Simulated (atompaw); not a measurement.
**Building the PAW (atompaw) potential for molybdenum (Mo) (PBE, scalar-relativistic).**

```json
{
  "Element": "Mo",
  "Generator": "atompaw 4.2.0.5",
  "Type": "PAW",
  "Functional": "PBE",
  "Relativity": "scalar-relativistic",
  "Frozen core": "[Kr]",
  "Valence charge": "6",
  "Reference configuration": "4d3 5s0 5p0 (charge +3)",
  "Partial waves": "5s (bound, empty): rc 2.95 bohr; 5s channel at -1.05 Ry: rc 1.95 bohr; 5p (bound, empty): rc 2.95 bohr; 5p channel at -0.9 Ry: rc 2.95 bohr; 4d (bound): rc 2.95 bohr; 4d channel at -0.75 Ry: rc 2.95 bohr",
  "Local potential": "ultrasoft scheme with l = 3 at -0.5 Ry, radius 2.80 bohr",
  "Core correction": "smooth core density matched at 2.45 bohr",
  "Augmentation charge": "gaussian compensation charge, radius 2.60 bohr; PAW radius 2.95 bohr; waves and projectors: custom polynom vanderbiltortho"
}
```

All-electron outer shells of the reference configuration (PBE, scalar-relativistic, ld1.x):

```
shell  level (eV)  outermost node (bohr)  outermost maximum (bohr)
   4p      -70.02                   0.52                      1.06
   4d      -32.91                   0.53                      1.32
   5s      -26.70                   1.30                      2.46
   5p      -20.67                   1.46                      2.86
```

(1) Is a potential produced?

Answers

(1) No. atompaw 4.2.0.5 stopped with "atompaw: The overlap operator has at least one negative eigenvalue!": the overlap operator built from these waves and projectors is not positive definite.

The atompaw run behind this lasted 1.1 s of wall time on one thread (processor not recorded).
